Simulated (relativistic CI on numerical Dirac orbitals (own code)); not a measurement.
## Og CV: q coefficients and field-shift factors

Computed by Dirac-Coulomb-Breit CI, KLI orbitals optimised for each configuration, derivatives by finite differences, unscaled Slater integrals, QED left out (own radial code, finite nucleus).

CI space (outside the closed core [Ne]): 3s2.3p2, 3s2.3p.3d, 3s.3p3, 3s2.3d2, 3p4, 3s.3p2.3d, 3p2.3d2, 3s.3p.3d2. Levels of other configurations are missing.

With x = (α/α₀)² − 1 an excitation energy changes as ω = ω₀ + qx; K = 2q/ω₀ is the relative enhancement. Terms are leading LS components, so labels can repeat. The field-shift factor is F = δν/δ⟨r²⟩ for the transition from the lowest level.

Lowest level 3s2.3p2 3P_0.

| Level | ω₀ (cm⁻¹) | q (cm⁻¹) | K | F (GHz/fm²) |
| --- | --- | --- | --- | --- |
| 3s2.3p2 3P_1 | 32890555 | 6.478e+07 | 3.94 | -189000 |
| 3s2.3p2 1D_2 | 32991947 | 6.469e+07 | 3.92 | -189000 |
| 3s.3p3 3P°_2 | 35704663 | 6.276e+07 | 3.52 | -671000 |
| 3s.3p3 1P°_1 | 36033142 | 6.328e+07 | 3.51 | -555000 |
| 3s2.3p.3d 3F°_2 | 36140072 | 6.497e+07 | 3.6 | -196000 |
| 3s2.3p.3d 3D°_1 | 36973895 | 6.466e+07 | 3.5 | -313000 |
| 3s.3p2.3d 3D_1 | 39042208 | 6.306e+07 | 3.23 | -679000 |
| 3s.3p2.3d 3D_2 | 39166271 | 6.309e+07 | 3.22 | -679000 |
| 3s2.3p.3d 3P°_2 | 42010940 | 7.109e+07 | 3.38 | -186000 |
| 3s2.3p.3d 3F°_3 | 42057477 | 7.11e+07 | 3.38 | -184000 |
| 3s.3p2.3d 3D_3 | 44835068 | 6.904e+07 | 3.08 | -677000 |
| 3s.3p2.3d 3D_2 | 45077897 | 6.917e+07 | 3.07 | -678000 |
| 3s2.3p2 3P_2 | 66079905 | 1.298e+08 | 3.93 | -386000 |

At this charge energies of transitions that change n are usually good to better than 1 %, and those within a shell (Δn = 0) to a few per cent.
